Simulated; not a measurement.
Values are calculated unless marked as measured or tabulated.
All-electron atom: P I in [Ne] 3s2 3p3. Level of theory: non-relativistic Kohn-Sham, PBEsol, spin-polarised, spherical densities, point nucleus; open shells are filled with parallel spins first (a radial shooting solver on a logarithmic mesh with Libxc functionals).

Local quantities along the radius. ELF = 1/(1 + alpha^2) is the electron localisation function; alpha = (tau - tau_W)/tau_unif compares the Pauli kinetic energy density with that of the uniform gas (summed over spins); 4 pi r^2 rho is in e/bohr.

r (bohr),ELF,alpha,4 pi r^2 rho
0.003353,1.000,0.009113,0.2788
0.004296,1.000,0.009466,0.4451
0.005505,1.000,0.009939,0.7049
0.007112,1.000,0.01061,1.121
0.009113,1.000,0.01150,1.733
0.01168,1.000,0.01277,2.636
0.01496,1.000,0.01460,3.923
0.01933,1.000,0.01746,5.745
0.02477,1.000,0.02184,8.020
0.03174,0.999,0.02912,10.70
0.04068,0.998,0.04215,13.49
0.05255,0.995,0.06882,15.89
0.06734,0.984,0.1258,17.02
0.08629,0.935,0.2644,16.44
0.1106,0.723,0.6195,14.32
0.1428,0.340,1.393,11.82
0.183,0.218,1.895,10.87
0.2346,0.379,1.281,12.29
0.3006,0.688,0.6733,14.88
0.3883,0.841,0.4349,15.90
0.4976,0.863,0.3986,13.44
0.6376,0.757,0.5665,8.599
0.8171,0.294,1.551,4.289
1.047,0.093,3.120,2.429
1.353,0.470,1.062,2.470
1.733,0.861,0.4012,2.647
2.221,0.883,0.3644,2.108
2.846,0.806,0.4913,1.187
3.676,0.576,0.8574,0.4480
4.711,0.228,1.838,0.1182
6.037,0.039,4.973,0.02075
7.737,0.003,18.71,0.002155

On this mesh the ELF has minima near r = 0.18, 1.0 bohr, which separate the shells, and maxima near 0.50 (0.86), 2.0 (0.89).

Timing: the run behind this took 0.08 s (wall time) on one thread (processor not recorded).
